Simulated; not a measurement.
Harmonic frequencies (cm⁻¹) at PBE0-D4/def2-TZVP from the program: 113, 146, 227, 312, 515, 596, 646, 695, 731, 739, 742, 860, 961, 2167, 2235, 2234, 2704, 3465.

Each molecule was computed in one conformer, which needn't be the lowest.

(1) Which molecule is it?
A. `N[SiH2][SeH]`
B. `C=C1[SiH2]S1`
C. `[OH][GeH]1[NH][AlH]1`
D. `C#C[SiH2]S`

## Answers

(1) D.

Wall times of runs on species here: PBE0-D4/def2-TZVP vibrational analysis (4 runs), 2 to 2.4 min each. They ran on 2 threads of Arm Neoverse V1 or Arm Neoverse V2. Shared hosts; development build.
